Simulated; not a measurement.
Values are calculated unless marked as measured or tabulated.
The radium ion Ra3+, 85 electrons, occupied as [Hg] 6p5.

Level of theory: Dirac Kohn-Sham, Slater X-alpha with alpha = 0.939, spin-unpolarised, spherical densities, finite nucleus; open shells fill j = l - 1/2 first; Fermi nuclear charge, rms radius 5.7211 fm (a radial shooting solver on a logarithmic mesh with Libxc functionals).

Energy parts (Ry):
part                    energy
total              -50373.0549
kinetic             60276.1031
electron-nucleus  -128376.0916
Hartree             18914.1174
exchange            -1187.1837

Orbitals (lengths in bohr, moments of r in powers of bohr):
orbital  occ.  eigenvalue (Ry)      <r^2>
1s1/2       2        -7662.452  0.0002959
2s1/2       2        -1413.080   0.004382
2p1/2       2        -1363.555   0.003038
2p3/2       4        -1135.756   0.004205
3s1/2       2        -353.3838    0.02827
3p1/2       2        -330.3437    0.02545
3p3/2       4        -278.3417    0.03161
3d3/2       4        -240.4668    0.02382
3d5/2       6        -229.6326    0.02547
4s1/2       2        -88.86963     0.1323
4p1/2       2        -78.49900     0.1324
4p3/2       4        -65.18537     0.1609
4d3/2       4        -48.25616     0.1620
4d5/2       6        -45.76496     0.1713
4f5/2       6        -23.50696     0.1700
4f7/2       8        -22.87906     0.1748
5s1/2       2        -20.29159     0.5886
5p1/2       2        -16.37872     0.6471
5p3/2       4        -13.40460     0.7899
5d3/2       4         -7.64934      1.045
5d5/2       6         -7.21773      1.110
6s1/2       2         -4.56986      2.897
6p1/2       2         -3.46326      3.599
6p3/2       3         -2.96228      4.424

The highest occupied level is 6p3/2 at -40.304 eV. Summed over all electrons, <r^2> = 48.51 bohr^2, which gives a Langevin (diamagnetic) susceptibility term of -38.4 x 10^-6 cm^3/mol.

Time and hardware: the run behind this took 0.2 s (wall time) on one thread (processor not recorded).
